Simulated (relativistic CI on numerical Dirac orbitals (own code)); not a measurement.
# Sensitivity of the levels of Ra⁴⁶⁺ to α and to the nuclear radius

Computed by Dirac-Coulomb-Breit CI, KLI orbitals optimised for each configuration, derivatives by finite differences, unscaled Slater integrals, QED left out (own radial code, finite nucleus).

CI space (outside the closed core [Ar] 3d10): 4s2.4p6.4d6, 4s2.4p6.4d5.4f, 4s2.4p4.4d8, 4s.4p6.4d7, 4p6.4d8, 4s2.4p6.4d5.5s, 4s2.4p6.4d4.5s2, 4s.4p6.4d6.5s. Levels of other configurations are missing.

With x = (α/α₀)² − 1 an excitation energy changes as ω = ω₀ + qx; K = 2q/ω₀ is the relative enhancement. Terms are leading LS components, so labels can repeat. The field-shift factor is F = δν/δ⟨r²⟩ for the transition from the lowest level.

Lowest level 4s2.4p6.4d6 3F_4.

| Level | ω₀ (cm⁻¹) | q (cm⁻¹) | F (GHz/fm²) |
| --- | --- | --- | --- |
| 4s2.4p6.4d6 3P_2 | 28908 | 3434 | -1.69 |
| 4s2.4p6.4d6 3P_0 | 102546 | 17560 | 1.47 |
| 4s2.4p6.4d6 5D_3 | 327819 | 372400 | 21.2 |
| 4s2.4p6.4d6 5D_4 | 334957 | 363900 | 21.5 |
| 4s2.4p6.4d6 5D_1 | 345709 | 373500 | 21 |
| 4s2.4p6.4d6 3G_5 | 372350 | 363400 | 21.9 |
| 4s2.4p6.4d6 3H_6 | 376246 | 362300 | 22.6 |
| 4s2.4p6.4d6 3F_2 | 394308 | 368100 | 19.3 |
| 4s2.4p6.4d6 3D_3 | 402879 | 369000 | 21.4 |
| 4s2.4p6.4d6 3P_0 | 436223 | 363300 | 20.5 |
| 4s2.4p6.4d6 3P_1 | 457022 | 374700 | 21.5 |
| 4s2.4p6.4d6 1G_4 | 461102 | 373100 | 22.8 |
| 4s2.4p6.4d6 3D_2 | 461262 | 380800 | 22.3 |

At this charge energies of transitions that change n are usually good to better than 1 %, and those within a shell (Δn = 0) to a few per cent.

Q: Which transition from the lowest level has the largest |K|?

A: 4s2.4p6.4d6 5D_3 at 327819 cm⁻¹, K = 2.27.
